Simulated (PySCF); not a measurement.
Precursor series Zr Cl-CH3. Isolated molecules, 0 K electronic values unless said otherwise. One relaxed conformer stands for each flexible species; it need not be the lowest.

Computed with PBE-D3(BJ)/def2-TZVP // BP86-D3(BJ)/def2-SVP (PySCF). 

```csv
species,charge on the central atom (Mulliken) (e)
0 of 4 Cl replaced by CH3 ([Zr(Cl)4]),1.20
2 of 4 Cl replaced by CH3 ([Zr(Cl)2(CH3)2]),1.22
3 of 4 Cl replaced by CH3 ([Zr(Cl)(CH3)3]),1.30
4 of 4 Cl replaced by CH3 ([Zr(CH3)4]),1.40
```
